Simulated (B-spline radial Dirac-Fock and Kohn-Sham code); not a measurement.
**Auger decay of the 4p3/2 hole in At³⁺**

System: astatine as At³⁺, configuration 1s2 2s2 2p6 3s2 3p6 3d10 4s2 4p6 4d10 4f14 5s2 5p6 5d10 6s2 6p2.

Level of theory: independent-particle radiative and Coulomb Auger rates from relativistic LDA hole-state orbitals, with Dirac-Fock energies; a radial finite-basis atomic code. Kinetic energies are configuration averages from the vacuum level; the two-hole energies are estimated from single-hole states.

```
transition  kinetic energy (eV)  width (meV)  share (%)
   N3-N5O2                44.10         1070       13.2
   N3-N4O3                47.78          466        5.8
   N3-N5O3                75.38         1280       15.9
   N3-N4O5                131.4          228        2.8
   N3-N5O4                154.5         1000       12.4
   N3-N5O5                159.1         1200       14.9
   N3-N5P1                189.1          169        2.1
   N3-N7O1                295.7          159        2.0
   N3-N6O3                373.4          465        5.8
   N3-N7O3                379.8          567        7.0
```

Coster-Kronig rates are the weakest part of this model and often come out 1.5 to 2.5 times too large. The listed channels hold 82 % of the non-radiative rate. Summed by principal shells, of 8.07 eV in all: NNO 88.9 %, NNP 5.1 %, NOO 3.9 %, NNN 1.8 %, NOP 0.3 %.

Values without a named source are computed, but for edge energies of neutral atoms, which are taken from tables.
